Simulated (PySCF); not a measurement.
Computed properties of Al(H)2(Me)(AsH3) (CH₈AlAs), SMILES [AsH3].[CH3][AlH2] (of its parts, which are bonded in the computed structure), neutral, multiplicity 1

Al(H)2(Me)(AsH3) (CH₈AlAs), SMILES [AsH3].[CH3][AlH2] (of its parts, which are bonded in the computed structure), neutral, multiplicity 1. Geometry optimised at PBE0-D3(BJ)/def2-SVP. The values are those of a single conformer. All values are computed for the isolated molecule unless a solvent is named; none is compared with measurement here.

**Structure.** The optimised structure has Cs symmetry. All 27 harmonic modes at PBE0-D3(BJ)/def2-SVP (PySCF) are real, so it is a minimum.

**Vibrations.** The strongest infrared lines (harmonic, unscaled, degenerate partners summed) lie at 708 cm⁻¹ (486 km/mol, H 79 %, C 12 %, Al 8 %), 1864 cm⁻¹ (271 km/mol, H 95 %), 769 cm⁻¹ (203 km/mol, H 93 %). The softest mode is at 83 cm⁻¹ and the zero-point energy is 46.0 kcal/mol.

**Electronic structure.** B3LYP/def2-TZVP (PySCF) places the frontier levels at -7.31 and -0.52 eV, a gap of 6.79 eV, and gives a dipole moment of 3.49 D and a mean polarisability of 76.9 bohr³. PBE/def2-TZVP (PySCF) at the same geometry gives -6.27 and -1.12 eV, so its gap is 1.64 eV narrower. An orbital gap is neither the optical nor the fundamental gap.

**Excitations.** TDA-B3LYP/def2-SVPD (PySCF) has S1 at 5.89 eV (211 nm, f = 0.009, weak); the most intense of the 10 singlets computed lies at 7.06 eV (f = 0.23). T1 (TDA) is at 5.67 eV, 0.22 eV under S1. TDA-PBE/def2-SVPD (PySCF) puts S1 at 5.20 eV. No vertical singlet excitation falls in the visible range (under 3.1 eV).

**NMR.** GIAO shifts at HF/pcSseg-1 (PySCF) (non-relativistic, atoms alike by connectivity averaged): ¹³C at -10.6 ppm against TMS; ¹H from -0.2 to 4.2 ppm against TMS.
